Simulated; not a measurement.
Reaction (ligand exchange at a B–O bond): `BOB[SiH3]` + `[CH3][AlH][OH]` → `B[O][AlH][CH3]` + `OB[SiH3]`

Computed with an electronic-structure code on PBE0-D4/def2-TZVP structures; ΔE is electronic, products minus reactants. CBS: MP2 limit from def2 TZ/QZ plus the TZ coupled-cluster correction, frozen cores. DFT in def2-TZVPP. B3LYP here is the variant with VWN-RPA as its local correlation; programs differ in this. One conformer a species, not always the lowest.

`BOB[SiH3]`:

```xyz
10

B    -0.708    0.504    2.169
O    -0.025    0.529    0.984
B    -0.265   -0.307   -0.072
Si    0.831   -0.157   -1.771
H    -1.589   -0.293    2.326
H    -0.386    1.295    3.004
H    -1.140   -1.127    0.043
H     1.498   -1.464   -2.039
H     1.868    0.908   -1.725
H    -0.083    0.113   -2.918
```

`[CH3][AlH][OH]`:

```xyz
8

C     1.146   -0.542   -0.011
Al   -0.519    0.404    0.307
O    -1.717    0.317   -0.897
H     1.990    0.154   -0.057
H     1.122   -1.104   -0.947
H     1.365   -1.241    0.802
H    -0.827    1.253    1.615
H    -2.560    0.759   -0.814
```

`B[O][AlH][CH3]`:

Cartesian coordinates in Å:
```
B 2.014 -0.160 1.330
O 0.836 0.194 0.821
Al -0.660 0.644 0.176
C -1.356 -0.329 -1.350
H 2.061 -0.989 2.204
H 3.022 0.350 0.912
H -1.380 1.852 0.896
H -0.676 -1.112 -1.690
H -1.544 0.347 -2.191
H -2.317 -0.796 -1.109
```

`OB[SiH3]`:

```xyz
8

O     0.861   -1.191    1.097
B     0.504    0.048    0.696
Si   -0.689    0.265   -0.928
H     1.426   -1.197    1.875
H     0.902    1.004    1.315
H     0.005    1.102   -1.950
H    -1.932    0.993   -0.543
H    -1.076   -1.025   -1.562
```

```json
{"level": "revPBE-D4", "ΔE (kJ/mol)": "-40.4"}
{"level": "B3LYP", "ΔE (kJ/mol)": "-39.9"}
```

Problem. What does CCSD(T)/CBS give? (Best estimate.)

Solution. The program gave: -33.8 kJ/mol. The listed levels differ from it by -6.6, -6.1 kJ/mol.

Largest T1 diagnostic among the species: 0.014.

At CCSD(T), def2-SVP lies −15.1 kJ/mol from the extrapolated value and def2-TZVPP −1.6 kJ/mol. From PBE to PBE0 (25 % exact exchange), in def2-TZVPP and without D4, ΔE moves by +3.0 kJ/mol. Leaving LDA and LC-ωPBE aside and taking each functional with its dispersion term where it has one, the values, not all of them listed here, spread over 5.9 kJ/mol, from PBE-D4 to PBE-QIDH.

CCSD(T)/CBS has its own doubt, a few kJ/mol and more with outer-core shells, so smaller differences from it don't rank the levels.

Wall times of runs on species here (8 to 10 atoms): revPBE-D4/def2-TZVPP single point (4 runs), 1.4 to 2.6 s each; CCSD(T)/def2-SVP single point (4 runs), 1.1 to 3.1 s each; LC-wPBE/def2-TZVPP single point (4 runs), 1.9 to 3.2 s each; PBE0-D4/def2-TZVPP single point (4 runs), 1.9 to 3.4 s each; CCSD(T)/def2-TZVPP single point (4 runs), 23 to 82 s each; PBE0-D4/def2-TZVP vibrational analysis (4 runs), 57 s to 2.2 min each. They ran on 2 threads of Arm Neoverse V1 (where recorded). Some hosts were shared, so the times are rough. The program was a development build.
